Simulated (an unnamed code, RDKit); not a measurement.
Molecule: 2-bromofuran, C₄H₃BrO, charge 0, multiplicity 1. SMILES: Brc1ccco1

Atoms: Br1, C2, C3, C4, C5, O6, H7, H8, H9. Bonds: Br1-C2, C2-C3, C2-O6, C3-C4, C3-H7, C4-C5, C4-H8, C5-O6, C5-H9.

Optimised bond lengths (Å) and angles (degrees) at several levels: MMFF94 with RDKit; UFF with RDKit; wB97X-V/def2-TZVP with the unnamed code.

```tsv
coordinate	MMFF94	UFF	wB97X-V/def2-TZVP
Br1-C2	1.902	1.906	?
C2-C3	1.377	1.378	?
C2-O6	1.361	1.312	?
C3-C4	1.417	1.378	?
C3-H7	1.081	1.082	?
C4-C5	1.375	1.380	?
C4-H8	1.081	1.082	?
C5-O6	1.358	1.313	?
Br1-C2-C3	125.4	125.6	?
Br1-C2-O6	124.4	124.3	?
C3-C2-O6	110.3	110.1	?
C2-C3-C4	106.2	105.6	?
C2-C3-H7	126.3	127.2	?
```

Problem. Complete the blanks.

Solution. 
- Br1-C2, wB97X-V/def2-TZVP: 1.854
- C2-C3, wB97X-V/def2-TZVP: 1.352
- C2-O6, wB97X-V/def2-TZVP: 1.350
- C3-C4, wB97X-V/def2-TZVP: 1.436
- C3-H7, wB97X-V/def2-TZVP: 1.079
- C4-C5, wB97X-V/def2-TZVP: 1.351
- C4-H8, wB97X-V/def2-TZVP: 1.080
- C5-O6, wB97X-V/def2-TZVP: 1.364
- Br1-C2-C3, wB97X-V/def2-TZVP: 131.7
- Br1-C2-O6, wB97X-V/def2-TZVP: 116.7
- C3-C2-O6, wB97X-V/def2-TZVP: 111.7
- C2-C3-C4, wB97X-V/def2-TZVP: 105.2
- C2-C3-H7, wB97X-V/def2-TZVP: 126.5
